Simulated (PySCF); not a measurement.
Structure with atom numbers: `[O:1]=[c:2]1[o:3][cH:4][c:5]([C:6]([F:7])=[C:8]([F:9])[F:10])[o:11]1`. Hydrogens are named by the atom that carries them.

[PySCF: σ from GIAO-PBE0/pcSseg-1; GFN2-xTB geometry; one conformer; no relativistic terms; isolated molecule]

Chemical shifts δ = σref − σ; TMS for ¹³C (σref 186.93), ¹H (σref 31.72); ¹⁷O (σref 336.08) vs H2O; ¹⁹F (σref 170.95) vs CFCl3, all at this level.

| atoms | nucleus | count | Hirshfeld charge | δ (ppm) |
| --- | --- | --- | --- | --- |
| F7 | ¹⁹F | 1 | -0.07 | ? |
| O3 | ¹⁷O | 1 | -0.08 | ? |
| C2 | ¹³C | 1 | 0.26 | 156.2 |
| C5 | ¹³C | 1 | 0.03 | 140.7 |
| C4 | ¹³C | 1 | 0.01 | 133.0 |
| F10 | ¹⁹F | 1 | -0.04 | -107.8 |
| H(C4) | ¹H | 1 | 0.08 | 7.27 |
| F9 | ¹⁹F | 1 | -0.05 | -94.0 |
| O1 | ¹⁷O | 1 | -0.26 | 303.5 |
| C8 | ¹³C | 1 | 0.16 | ? |
| C6 | ¹³C | 1 | 0.03 | ? |
| O11 | ¹⁷O | 1 | -0.08 | 218.7 |

Question: Fill in the missing shifts.

Answer: 
- C8: 166.6 ppm, fully substituted alkene carbon
- C6: 129.5 ppm, fully substituted alkene carbon; as expected for a trigonal carbon in a double bond
- O3: 231.0 ppm, ring oxygen
- F7: -217.5 ppm, vinylic fluorine

Shifts are as computed. Against solution values, carbons near 30 ppm lie about +3 ppm off and those near 130 ppm about +5 ppm. Of 1211 compounds with measured shifts, 218 miss one by over three times the rms of a fit or turn the order of signals round; such compounds aren't used in these exercises. Unscaled 19F shifts against computed CFCl3 carry errors that often reach 10 to 50 ppm. Unscaled 17O shifts of doubly bonded oxygen tend to come out too high, by tens of ppm or more. Experimental scales use liquid or dissolved standards, which lie at an offset from isolated H2O (liquid H2O: subtract about 36 ppm).

A run of the PBE0/pcSseg-1 NMR shielding calculation behind this (12 atoms in its input) took 28 s of wall time on one thread of Arm Neoverse V1, with a peak memory of 0.83 GiB. The host was shared with other jobs, which can slow a run.
